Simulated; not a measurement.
Reaction (redistribution): `O[SiH2][SiH](O)[SiH3]` + `[Cl][GeH]1[CH2][O]1` → `[SiH3][GeH]1[CH2][O]1` + `O[SiH2][SiH](O)Cl`

Calculated with an electronic-structure code (gas phase, PBE0-D4/def2-TZVP geometries, no zero-point term in ΔE). CCSD(T)/CBS is the MP2 limit (def2-TZVPP, def2-QZVPP) plus CCSD(T) − MP2 in def2-TZVPP, frozen cores. For Ge outer-core shells are correlated without core-valence functions, which leaves a few kJ/mol of doubt a bond. Scalar relativity is left out up to krypton. One conformer a species, not always the lowest.

```json
{"species": "`O[SiH2][SiH](O)[SiH3]`", "CCSD(T)/CBS(def2) energy (Eh)": "-1022.47376"}
{"species": "`[Cl][GeH]1[CH2][O]1`", "CCSD(T)/CBS(def2) energy (Eh)": "-2650.91159"}
{"species": "`[SiH3][GeH]1[CH2][O]1`", "CCSD(T)/CBS(def2) energy (Eh)": "-2481.97770"}
{"species": "`O[SiH2][SiH](O)Cl`", "CCSD(T)/CBS(def2) energy (Eh)": "-1191.43443"}
```

Question: Work out ΔE.

Answer: ΔE = (-2481.97770) + (-1191.43443) − (-1022.47376) − (-2650.91159) = -0.02678 Eh = -16.8 kcal/mol.

Largest T1 diagnostic among the species: 0.015.

Wall times of runs on species here (7 to 13 atoms): PBE0-D4/def2-TZVPP single point (4 runs), 1.6 to 5.5 s each; CCSD(T)/def2-TZVPP single point (4 runs), 34 s to 5.7 min each. They ran on 2 to 4 threads of various AMD EPYC and Arm Neoverse processors. The hosts were shared, so the times are rough. The program was a development build.
